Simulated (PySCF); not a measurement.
Input for PySCF:
```python
from pyscf import gto, scf, mcscf
import numpy

mol = gto.Mole()
mol.atom = '''
    Si   -0.00666824   -0.00277970    0.12275926
    H     0.04778718    1.13172388   -0.83406892
    H     0.11869902   -2.61884774   -2.29480864
'''
mol.basis = '6-31g*'
mol.verbose = 4
mol.build()

mf = scf.RHF(mol)
mf.kernel()
mc = mcscf.CASSCF(mf, 4, 2)
mc.fix_spin_(ss=0.0)
mc = mc.state_average_([0.5, 0.5])
mc.kernel()
```

Task: What does this run give for the total energy of the lowest state, SCF-reference HOMO energy, SCF-reference dipole moment, SCF-reference HOMO-LUMO gap?

Result: 
| Property | Value |
|---|---|
| total energy of the lowest state | -289.9078 Eh |
| SCF-reference HOMO energy | -6.70 eV |
| SCF-reference dipole moment | 5.06 D |
| SCF-reference HOMO-LUMO gap | 5.80 eV |
